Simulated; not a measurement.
The dubnium ion Db4+, configuration [Rn] 5f14 6d1. All-electron calculation, scalar-relativistic Kohn-Sham, PBE, spin-unpolarised, spherical densities, point nucleus. Program: a radial shooting solver on a logarithmic mesh with Libxc functionals.

Local quantities along the radius. ELF = 1/(1 + alpha^2) is the electron localisation function; alpha = (tau - tau_W)/tau_unif compares the Pauli kinetic energy density with that of the uniform gas. tau is taken from the large components.

```
   r/bohr * ELF (the largest magnitude, 1, reaches the edge; | marks zero)
 0.001044 |                                                      *
 0.001438 |                                                      *
 0.001965 |                                                      *
 0.002706 |                                                      *
 0.003697 |                                                      *
  0.00505 |                                                     *
 0.006955 |                                                 *
 0.009501 |                                     *
  0.01308 |                    *
  0.01788 |                   *
  0.02442 |                                 *
  0.03363 |                                        *
  0.04594 |                              *
  0.06327 |                  *
  0.08644 |                                *
   0.1181 |                                   *
   0.1626 |                 *
   0.2222 |                                 *
    0.306 |                                  *
    0.418 |               *
    0.571 |                                 *
   0.7864 |                             *
    1.074 |                         *
    1.479 |                            *
    2.021 |              *
    2.761 | *
    3.803 *
    5.195 *
```

On this mesh the ELF has minima near r = 0.015, 0.063, 0.16, 0.42 bohr, which separate the shells, and maxima near 0.034 (0.75), 0.10 (0.70), 0.26 (0.71), 0.57 (0.63), 1.5 (0.52).

Self-consistent cycle (total energy in hartree, residual of the potential): 1: -39467.16945, 4e+01; 2: -39510.23147, 2e+01; 3: -39517.35884, 2e+00; 4: -39516.07592, 2e+00; 5: -39516.60932, 4e-01; 6: -39516.64930, 7e-02; 7: -39516.65173, 1e-02; 8: -39516.65181, 5e-03; 9: -39516.65183, 3e-04; 10: -39516.65183, 1e-04; 11: -39516.65183, 2e-05; 12: -39516.65183, 1e-06; 13: -39516.65183, 4e-08; 14: -39516.65183, 2e-08.

The calculation behind this needed 0.28 s on one thread (processor not recorded).
